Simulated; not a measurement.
Lr III, 101 electrons, occupied as [Rn] 5f14 7s1.

All-electron calculation, scalar-relativistic Kohn-Sham, r2SCAN, spin-polarised, spherical densities, finite nucleus; open shells are filled with parallel spins first (spin-orbit coupling, left out, can overturn this in heavy ions); meta-GGA in the generalised Kohn-Sham scheme; Fermi nuclear charge, rms radius 5.95 fm (estimated from 0.836 A^(1/3) + 0.57 fm). Program: a radial shooting solver on a logarithmic mesh with Libxc functionals.

Energy parts (hartree):
part                       energy
total                 -37495.9036
kinetic                46614.4081
electron-nucleus      -97187.2069
Hartree                13658.5252
exchange-correlation    -581.6301

Orbitals (lengths in bohr, moments of r in powers of bohr; <r^-3> diverges for s and p1/2):
[
 {"orbital": "1s up", "occ.": "1", "eigenvalue (hartree)": "-5656.624", "<r^2>": "0.0001869", "<r^-3>": "-", "<r^4>": "1.045e-07", "<r>": "0.01142"},
 {"orbital": "1s down", "occ.": "1", "eigenvalue (hartree)": "-5656.624", "<r^2>": "0.0001869", "<r^-3>": "-", "<r^4>": "1.045e-07", "<r>": "0.01142"},
 {"orbital": "2s up", "occ.": "1", "eigenvalue (hartree)": "-1108.797", "<r^2>": "0.002747", "<r^-3>": "-", "<r^4>": "0.00001344", "<r>": "0.04789"},
 {"orbital": "2s down", "occ.": "1", "eigenvalue (hartree)": "-1108.797", "<r^2>": "0.002747", "<r^-3>": "-", "<r^4>": "0.00001344", "<r>": "0.04789"},
 {"orbital": "2p up", "occ.": "3", "eigenvalue (hartree)": "-878.2309", "<r^2>": "0.002641", "<r^-3>": "78170", "<r^4>": "0.00001405", "<r>": "0.04633"},
 {"orbital": "2p down", "occ.": "3", "eigenvalue (hartree)": "-878.2307", "<r^2>": "0.002641", "<r^-3>": "78170", "<r^4>": "0.00001405", "<r>": "0.04633"},
 {"orbital": "3s up", "occ.": "1", "eigenvalue (hartree)": "-290.7531", "<r^2>": "0.01766", "<r^-3>": "-", "<r^4>": "0.0004727", "<r>": "0.1240"},
 {"orbital": "3s down", "occ.": "1", "eigenvalue (hartree)": "-290.7530", "<r^2>": "0.01766", "<r^-3>": "-", "<r^4>": "0.0004727", "<r>": "0.1240"},
 {"orbital": "3p up", "occ.": "3", "eigenvalue (hartree)": "-228.1679", "<r^2>": "0.01999", "<r^-3>": "19880", "<r^4>": "0.0006260", "<r>": "0.1311"},
 {"orbital": "3p down", "occ.": "3", "eigenvalue (hartree)": "-228.1678", "<r^2>": "0.01999", "<r^-3>": "19880", "<r^4>": "0.0006260", "<r>": "0.1311"},
 {"orbital": "3d up", "occ.": "5", "eigenvalue (hartree)": "-183.0538", "<r^2>": "0.01687", "<r^-3>": "1955", "<r^4>": "0.0004942", "<r>": "0.1202"},
 {"orbital": "3d down", "occ.": "5", "eigenvalue (hartree)": "-183.0536", "<r^2>": "0.01687", "<r^-3>": "1955", "<r^4>": "0.0004942", "<r>": "0.1202"},
 {"orbital": "4s up", "occ.": "1", "eigenvalue (hartree)": "-79.51298", "<r^2>": "0.07966", "<r^-3>": "-", "<r^4>": "0.009037", "<r>": "0.2657"},
 {"orbital": "4s down", "occ.": "1", "eigenvalue (hartree)": "-79.51245", "<r^2>": "0.07966", "<r^-3>": "-", "<r^4>": "0.009037", "<r>": "0.2657"},
 {"orbital": "4p up", "occ.": "3", "eigenvalue (hartree)": "-59.12641", "<r^2>": "0.09633", "<r^-3>": "5549", "<r^4>": "0.01344", "<r>": "0.2913"},
 {"orbital": "4p down", "occ.": "3", "eigenvalue (hartree)": "-59.12579", "<r^2>": "0.09633", "<r^-3>": "5549", "<r^4>": "0.01344", "<r>": "0.2913"},
 {"orbital": "4d up", "occ.": "5", "eigenvalue (hartree)": "-41.84490", "<r^2>": "0.1041", "<r^-3>": "508.6", "<r^4>": "0.01648", "<r>": "0.3010"},
 {"orbital": "4d down", "occ.": "5", "eigenvalue (hartree)": "-41.84423", "<r^2>": "0.1041", "<r^-3>": "508.6", "<r^4>": "0.01648", "<r>": "0.3010"},
 {"orbital": "4f up", "occ.": "7", "eigenvalue (hartree)": "-24.73712", "<r^2>": "0.09727", "<r^-3>": "117.8", "<r^4>": "0.01624", "<r>": "0.2898"},
 {"orbital": "4f down", "occ.": "7", "eigenvalue (hartree)": "-24.73661", "<r^2>": "0.09727", "<r^-3>": "117.8", "<r^4>": "0.01624", "<r>": "0.2898"},
 {"orbital": "5s up", "occ.": "1", "eigenvalue (hartree)": "-19.09511", "<r^2>": "0.3226", "<r^-3>": "-", "<r^4>": "0.1449", "<r>": "0.5373"},
 {"orbital": "5s down", "occ.": "1", "eigenvalue (hartree)": "-19.09470", "<r^2>": "0.3225", "<r^-3>": "-", "<r^4>": "0.1449", "<r>": "0.5373"},
 {"orbital": "5p up", "occ.": "3", "eigenvalue (hartree)": "-12.54534", "<r^2>": "0.4196", "<r^-3>": "1446", "<r^4>": "0.2497", "<r>": "0.6115"},
 {"orbital": "5p down", "occ.": "3", "eigenvalue (hartree)": "-12.54501", "<r^2>": "0.4195", "<r^-3>": "1446", "<r^4>": "0.2497", "<r>": "0.6115"},
 {"orbital": "5d up", "occ.": "5", "eigenvalue (hartree)": "-6.53166", "<r^2>": "0.5605", "<r^-3>": "113.0", "<r^4>": "0.4714", "<r>": "0.7026"},
 {"orbital": "5d down", "occ.": "5", "eigenvalue (hartree)": "-6.53081", "<r^2>": "0.5605", "<r^-3>": "113.0", "<r^4>": "0.4714", "<r>": "0.7026"},
 {"orbital": "5f up", "occ.": "7", "eigenvalue (hartree)": "-1.04966", "<r^2>": "1.178", "<r^-3>": "14.83", "<r^4>": "2.907", "<r>": "0.9846"},
 {"orbital": "5f down", "occ.": "7", "eigenvalue (hartree)": "-1.04704", "<r^2>": "1.167", "<r^-3>": "14.87", "<r^4>": "2.798", "<r>": "0.9814"},
 {"orbital": "6s up", "occ.": "1", "eigenvalue (hartree)": "-3.25924", "<r^2>": "1.546", "<r^-3>": "-", "<r^4>": "3.451", "<r>": "1.176"},
 {"orbital": "6s down", "occ.": "1", "eigenvalue (hartree)": "-3.25917", "<r^2>": "1.546", "<r^-3>": "-", "<r^4>": "3.439", "<r>": "1.176"},
 {"orbital": "6p up", "occ.": "3", "eigenvalue (hartree)": "-1.73253", "<r^2>": "2.525", "<r^-3>": "219.5", "<r^4>": "9.691", "<r>": "1.496"},
 {"orbital": "6p down", "occ.": "3", "eigenvalue (hartree)": "-1.72917", "<r^2>": "2.481", "<r^-3>": "221.7", "<r^4>": "9.194", "<r>": "1.486"},
 {"orbital": "7s up", "occ.": "1", "eigenvalue (hartree)": "-0.68800", "<r^2>": "10.03", "<r^-3>": "-", "<r^4>": "144.0", "<r>": "3.003"},
 {"orbital": "7s down", "occ.": "0", "eigenvalue (hartree)": "-0.61518", "<r^2>": "10.33", "<r^-3>": "-", "<r^4>": "159.8", "<r>": "3.032"}
]

The highest occupied level is 7s up at -18.721 eV. The density falls to 0.001 e/bohr^3 at r = 4.04 bohr.

Timing: the run behind this took 0.26 s on one thread (processor not recorded).
